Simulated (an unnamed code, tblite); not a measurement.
Series [CuX4]-: E(high spin) − E(low spin) (eV) at several levels, gas phase, relaxed structures; the unnamed code, xTB through tblite. Each state is relaxed at the level in the geometry column; the other columns are single points. xTB has no spin-polarisation term. Singlets are spin-restricted. Names give formal oxidation states. The structures are stationary points that may keep the symmetry of their start. Remarks come from the PBE and PBE0 runs and from stability tests at other levels; not every state was tested. A HOMO above zero means that the electron is unbound at that level and held by the basis, or that self-interaction error raises the level; the energy of removing that electron tells which. HOMO above LUMO (over both spins in singlets and doublets, within one spin in higher multiplets; at PBE or PBE0), or a gap under 0.15 eV within one spin, warns that the state may not be the lowest or that an electron is smeared out.

| species | state | geometry | GFN1-xTB | GFN2-xTB | PBE-D4/def2-TZVPD | r2SCAN-D4/def2-TZVPD | PBE0-D4/def2-TZVPD | remarks |
| --- | --- | --- | --- | --- | --- | --- | --- | --- |
| [CuCl4]- (CuCl4⁻) | triplet − singlet | r2SCAN-D4/def2-SVPD | 1.30 | 1.13 | 0.51 | 0.47 | 0.40 | restricted, untested |
| [CuF4]- (CuF4⁻) | triplet − singlet | r2SCAN-D4/def2-SVPD | 1.20 | 1.75 | 0.81 | 0.68 | 0.60 | – |
| [Cu(OH)4]- (CuO4H4⁻) | triplet − singlet | PBE0-D4/def2-SVPD | 2.09 | 2.41 | 1.27 | 1.35 | 1.42 | HOMO above zero (triplet), gap within one spin near zero at PBE or PBE0 (triplet) |
| [Cu(CN)4]- (CuC4N4⁻) | triplet − singlet | r2SCAN-D4/def2-SVPD | 1.69 | 2.44 | 1.96 | 1.89 | 2.08 | – |

Problem. Estimate the rows for [CuMe4]- (C4H12Cu⁻) (triplet − singlet, PBE-D4/def2-SVPD geometry).

Solution. 
```csv
species,state,geometry,GFN1-xTB,GFN2-xTB,PBE-D4/def2-TZVPD,r2SCAN-D4/def2-TZVPD,PBE0-D4/def2-TZVPD,remarks
[CuMe4]- (C4H12Cu⁻),triplet − singlet,PBE-D4/def2-SVPD,1.64,2.06,1.81,1.71,1.72,HOMO above zero (triplet)
```

Over the 5 species that have every level, the mean is 1.58 at GFN1-xTB, 1.96 at GFN2-xTB, 1.27 at PBE-D4/def2-TZVPD, 1.22 at r2SCAN-D4/def2-TZVPD, 1.24 at PBE0-D4/def2-TZVPD.

Run times: 78 timed runs behind this (inputs of 5 to 17 atoms), on 1 to 4 threads of various Arm Neoverse and Intel Xeon processors. Of these: r2SCAN-D4/def2-SVPD relaxation in the unnamed code (3 runs, 5 to 9 atoms), 4.8 to 8 s each on 4 threads; PBE0-D4/def2-SVPD relaxation in the unnamed code (9 atoms), 13 s on 4 threads; PBE-D4/def2-SVPD relaxation in the unnamed code (17 atoms), 15 s on 4 threads. Each time covers all that its run computed. The hosts were shared, so the times are rough. The unnamed code was a development build.
